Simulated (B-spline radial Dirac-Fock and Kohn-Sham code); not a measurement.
**Db⁷⁺: non-radiative channels of the N1 vacancy**

System: dubnium as Db⁷⁺, configuration [Rn] 5f12 (tabulated as the ground configuration, which this calculation does not bear out).

These are calculated numbers from a B-spline atomic structure program; the model is independent-particle rates on relativistic LDA orbitals of the hole state (multipoles up to L = 3, Coulomb Auger matrix elements, transition energies from Dirac-Fock). Kinetic energies are configuration averages from the vacuum level; the two-hole energies are estimated from single-hole states.

```
transition  kinetic energy (eV)  width (meV)  share (%)
   N1-N3O1                 4.86          726        5.3
   N1-N2O6                65.75         1300        9.5
   N1-N2O7                69.58         1420       10.4
   N1-N3O2                100.8          944        6.9
   N1-N3O3                238.3          601        4.4
   N1-N3O4                380.7          464        3.4
   N1-N3O5                401.6          574        4.2
   N1-N5O1                434.2          483        3.5
   N1-N6O1                    –          425        3.1
   N1-N7O1                    –          544        4.0
```

A dash stands for an energy that rests on an unreliable hole state.

Coster-Kronig rates are the weakest part of this model and often come out 1.5 to 2.5 times too large. Channels within a few eV of threshold rest on estimated energies and may be closed in reality. The listed channels hold 55 % of the non-radiative rate. Summed by principal shells, of 13.7 eV in all: NNO 74.5 %, NNP 11.9 %, NNN 8.4 %, NOO 4.4 %, NOP 0.8 %.
